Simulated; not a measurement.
Stepwise reaction of `CCB(F)CC` with hydrogen fluoride, as a gas-phase model of exchange steps in deposition or etching. ΔE in kJ/mol; ΔG adds harmonic PBE0-D4 terms to CCSD(T)/CBS, at 1 bar.

Isolated molecules relaxed with PBE0-D4/def2-TZVP; ΔE leaves out vibrations. CCSD(T)/CBS adds triple-zeta CCSD(T) − MP2 to the extrapolated MP2 energy (def2 sets, frozen cores). This one scheme is used for every species. Functionals use def2-TZVPP. B3LYP here is the variant with VWN-RPA as its local correlation; programs differ in this. One conformer a species, not always the lowest.

| step | reaction | PBE-D4 | B3LYP-D4 | ωB97M-V | CCSD(T)/CBS | ΔG(400 K) |
| --- | --- | --- | --- | --- | --- | --- |
| 1 | `CCB(F)CC` + H–F → `CCB(F)F` + `CC` | -153.0 | -162.3 | -159.5 | -152.7 | -150.7 |
| 2 | `CCB(F)F` + H–F → `FB(F)F` + `CC` | -125.5 | -135.4 | -131.6 | -127.2 | -117.1 |

Q: By hand: ΔE of the 2 steps together at CCSD(T)/CBS.

A: (-152.7) + (-127.2) = -279.9 kJ/mol, or -139.9 kJ/mol a step.

In ΔE each step is higher than the one before. All are downhill at CCSD(T)/CBS. ΔG lies between -150.7 and -117.1 kJ/mol a step. PBE-D4 differs from CCSD(T)/CBS by -0.3 to 1.7 kJ/mol a step. Only this route is followed, and other bonds may react first. Isolated molecules leave out the surface, adducts and barriers. Largest T1 diagnostic: 0.012.

Wall-clock times of runs on species here (2 to 16 atoms): PBE0-D4/def2-TZVPP single point (5 runs), 0.15 to 3.3 s each; PBE0-D4/def2-TZVP vibrational analysis (5 runs), 1.2 s to 3.4 min each. They ran on 2 to 4 threads of Arm Neoverse V1 or Intel Xeon 6975P-C (where recorded). Some hosts were shared with other jobs. The program was a development build.
